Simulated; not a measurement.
Frontier orbitals of `CC(C)(C)[O][GaH2]`.

```xyz
17

C    -0.403   -0.997    1.025
C    -0.143   -0.190   -0.241
C    -0.444   -1.033   -1.472
C    -0.995    1.074   -0.249
O     1.232    0.152   -0.324
Ga    2.174    1.133    0.829
H    -0.192   -0.398    1.916
H    -1.445   -1.322    1.081
H     0.235   -1.883    1.042
H    -0.232   -0.461   -2.378
H    -1.491   -1.344   -1.491
H     0.185   -1.925   -1.478
H    -0.778    1.666   -1.141
H    -0.787    1.685    0.634
H    -2.061    0.834   -0.245
H     1.483    1.723    2.102
H     3.660    1.286    0.391
```

Total charge 0; spin multiplicity 1. Correlated methods include outer-core shells of Ga, which these sets cover unevenly. Scalar relativity is left out up to krypton. Geometry: relaxed with PBE0-D4/def2-TZVP. Basis def2-TZVPP.

Orbital energies of one run (eV). Highest occupied ones, from the top: -9.09, -9.17, -10.08, -11.15, -11.22, -11.56, -11.67, -12.49, -12.65, -13.27, -14.13, -14.30, -14.94, -17.34. Empty: -0.43, 1.43, 1.80, 2.44, 3.20, 3.27.

Question: Which functional gave them?
A. r2SCAN0
B. BHLYP
C. r2SCANh
D. BLYP

Answer: B. HOMO energies: BHLYP -9.09, r2SCAN0 -7.94, BLYP -6.26, r2SCANh -7.15 eV.

Wall times of runs on this molecule (17 atoms): PBE0-D4/def2-TZVPP single point, 7.5 s; PBE0-D4/def2-TZVP relaxation, 2.3 min. They ran on 4 threads of Arm Neoverse V2. The hosts were shared with other jobs. The program was a development build.
